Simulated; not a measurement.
Consider the ligand exchange at the Al–C bond: `CO[CH](C)[AlH2]` + `NCN` → `NC[NH][AlH2]` + `CCOC`.

Program: an electronic-structure code. Geometries: PBE0-D4/def2-TZVP. ΔE: electronic, gas phase. CCSD(T)/CBS is the MP2 limit (def2-TZVPP, def2-QZVPP) plus CCSD(T) − MP2 in def2-TZVPP, frozen cores. DFT in def2-TZVPP. B3LYP here is the variant with VWN-RPA as its local correlation; programs differ in this. One conformer a species, not always the lowest.

Is it downhill or uphill in electronic energy at CCSD(T)/CBS, and by how much? (An estimate is asked.)

The program gave: Downhill: ΔE = -136.6 kJ/mol.

What do these levels give: B3LYP-D4, CAM-B3LYP-D4, ωB97X-V, revPBE, LC-ωPBE, MP2/def2-SVP, CCSD(T)/def2-TZVPP, MP2/def2-QZVPP, SCS-MP2/def2-QZVPP, HF/CBS(def2), MP2/CBS(def2), CCSD/CBS(def2)? (Best estimate.)

Computed: B3LYP-D4 -136.4, CAM-B3LYP-D4 -140.2, ωB97X-V -134.7, revPBE -128.1, LC-ωPBE -134.6, MP2/def2-SVP -145.9, CCSD(T)/def2-TZVPP -138.4, MP2/def2-QZVPP -140.8, SCS-MP2/def2-QZVPP -142.4, HF/CBS(def2) -151.1, MP2/CBS(def2) -139.8, CCSD/CBS(def2) -138.5 kJ/mol.

Largest T1 diagnostic among the species: 0.011.

At CCSD(T), def2-SVP lies −6.8 kJ/mol from the extrapolated value and def2-TZVPP −1.8 kJ/mol. In def2-TZVPP, CCSD(T) changes the Hartree–Fock value by +12.1 kJ/mol (the triples alone add +1.9 kJ/mol) and MP2 changes it by +8.9 kJ/mol.

Wall times of runs on species here (9 to 14 atoms): LC-wPBE/def2-TZVPP single point (3 runs), 1.9 to 3.6 s each; PBE0-D4/def2-TZVP vibrational analysis (4 runs), 65 s to 5.2 min each. They ran on 2 to 4 threads of Arm Neoverse V1 or Intel Xeon Platinum 8581C (where recorded). Some hosts were shared, and the program was a development build.
